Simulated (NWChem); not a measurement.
|  | SMILES | formula | geometry optimised at |
|---|---|---|---|
| A | [GeH3][CdH] | CdGeH4 | PBE0/def2-SVP |
| B | [OH][GeH2][F] | GeH3OF | PBE-D3(BJ)/def2-SVP |
| C | [SeH][Mg][Br] | MgHSeBr | PBE-D3(BJ)/def2-SVP |
| D | [CH3][Be][Cl] | CH3BeCl | B3LYP/6-31G* (spherical d) |

Q: Rank by dipole moment, lowest first, as NWChem gives it at B97-2/def2-TZVP; def2 core potentials past Kr. Flexible species stand in one conformer each, which need not be the lowest.

A: A (0.48 D), C (0.85 D), D (1.14 D), B (2.01 D)
